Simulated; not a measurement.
Reaction (formal exchange of groups at a Ge–S bond): `[F][GeH]([SH])[Cl]` + `C=NCO` → `C=[N][GeH]([F])[Cl]` + `OCS`

Calculated with an electronic-structure code (gas phase, PBE0-D4/def2-TZVP geometries, no zero-point term in ΔE). CCSD(T)/CBS adds triple-zeta CCSD(T) − MP2 to the extrapolated MP2 energy (def2 sets, frozen cores). DFT in def2-TZVPP. B3LYP here is the variant with VWN-RPA as its local correlation; programs differ in this. HSE06 is defined as in plane-wave codes. For Ge outer-core shells are correlated without core-valence functions, which leaves a few kJ/mol of doubt a bond. Scalar relativity is left out up to krypton. One conformer a species, not always the lowest.

`[F][GeH]([SH])[Cl]`:

Cartesian coordinates in Å:
```
F -0.724 1.494 0.824
Ge 0.356 0.385 0.055
S -0.112 -1.657 0.689
Cl -0.015 0.656 -2.028
H 1.784 0.783 0.420
H -1.289 -1.660 0.041
```

`C=NCO`:

Cartesian coordinates in Å:
```
C -1.004 0.425 -1.069
N 0.013 0.644 -0.363
C 0.308 -0.274 0.709
O 1.650 -0.661 0.665
H -1.255 1.113 -1.875
H -1.668 -0.437 -0.918
H -0.285 -1.196 0.658
H 0.070 0.247 1.648
H 2.171 0.139 0.545
```

`C=[N][GeH]([F])[Cl]`:

Z-matrix (Å, degrees):
```
Ge
N 1 1.834
Cl 1 2.146 2 112.2
F 1 1.724 2 106.0 3 115.2
H 1 1.525 2 113.5 3 -126.2
C 2 1.260 1 121.2 3 1.2
H 6 1.095 2 119.0 1 -179.8
H 6 1.099 2 124.9 1 0.1
```

`OCS`:

Cartesian coordinates in Å:
```
O 0.177 -1.219 -0.166
C -0.361 0.065 0.023
S 0.624 1.293 -0.835
H -0.353 -1.843 0.340
H -1.362 0.162 -0.415
H -0.421 0.328 1.084
H 1.696 1.214 -0.031
```

| level | ΔE (kJ/mol) | difference from CCSD(T)/CBS |
| --- | --- | --- |
| LDA (SPW92) | 61.5 | 11.2 |
| PBE-D4 | 56.5 | 6.2 |
| revPBE-D4 | 53.7 | 3.4 |
| BLYP-D4 | 51.1 | 0.8 |
| r2SCAN-D4 | 56.1 | 5.8 |
| PBE0-D4 | 57.9 | 7.6 |
| r2SCAN0-D4 | 57.1 | 6.8 |
| HSE06-D4 | 57.9 | 7.6 |
| BHLYP-D4 | 55.1 | 4.8 |
| CAM-B3LYP-D4 | 53.8 | 3.5 |
| ωB97X-V | 53.0 | 2.7 |
| ωB97M-V | 53.2 | 2.9 |
| B2PLYP | 52.5 | 2.2 |
| PBE-QIDH | 55.8 | 5.5 |
| PBE | 57.3 | 7.0 |
| revPBE | 56.2 | 5.9 |
| BLYP | 53.1 | 2.8 |
| PBE0 | 58.6 | 8.3 |
| B3LYP | 54.7 | 4.4 |
| r2SCANh | 56.7 | 6.4 |
| r2SCAN0 | 57.4 | 7.1 |
| HSE06 | 58.5 | 8.2 |
| BHLYP | 55.6 | 5.3 |
| CAM-B3LYP | 54.5 | 4.2 |
| LC-ωPBE | 55.5 | 5.2 |
| RPA@PBE/def2-TZVPP | 48.8 | -1.5 |
| MP2/def2-SVP | 60.3 | 10.0 |
| CCSD/def2-SVP | 62.9 | 12.6 |
| CCSD(T)/def2-SVP | 62.4 | 12.1 |
| HF/def2-TZVPP | 54.2 | 3.9 |
| MP2/def2-TZVPP | 51.0 | 0.7 |
| SCS-MP2/def2-TZVPP | 49.9 | -0.4 |
| CCSD/def2-TZVPP | 52.6 | 2.3 |
| CCSD(T)/def2-TZVPP | 52.1 | 1.8 |
| HF/def2-QZVPP | 53.3 | 3.0 |
| MP2/def2-QZVPP | 49.6 | -0.7 |
| SCS-MP2/def2-QZVPP | 48.6 | -1.7 |
| HF/CBS(def2) | 53.1 | 2.8 |
| MP2/CBS(def2) | 49.2 | -1.1 |
| CCSD/CBS(def2) | 50.7 | 0.4 |
| CCSD(T)/CBS | 50.3 | 0 |

Largest T1 diagnostic among the species: 0.012.

Leaving LDA and LC-ωPBE aside and taking each functional with its dispersion term where it has one, the values spread over 6.8 kJ/mol, from BLYP-D4 to HSE06-D4. LDA lies +4.1 kJ/mol from PBE without D4. At CCSD(T), def2-SVP lies +12.1 kJ/mol from the extrapolated value and def2-TZVPP +1.8 kJ/mol.

CCSD(T)/CBS has its own doubt, a few kJ/mol and more with outer-core shells, so smaller differences from it don't rank the levels.

Wall-clock times of runs on species here (6 to 9 atoms): BLYP-D4/def2-TZVPP single point (4 runs), 0.95 to 2 s each on 2 to 4 threads; BHLYP-D4/def2-TZVPP single point (4 runs), 1.3 to 3.6 s each on 2 to 4 threads; B3LYP-D4/def2-TZVPP single point (4 runs), 1.6 to 6 s each on 2 to 4 threads; HSE06-D4/def2-TZVPP single point, 4.1 s on 2 threads; wB97M-V/def2-TZVPP single point (4 runs), 3.8 to 12 s each on 2 to 4 threads; PBE0-D4/def2-TZVP vibrational analysis (4 runs), 35 s to 1.7 min each on 2 to 4 threads. They ran on various Arm Neoverse and Intel Xeon processors (where recorded). Some hosts were shared with other jobs. The program was a development build.
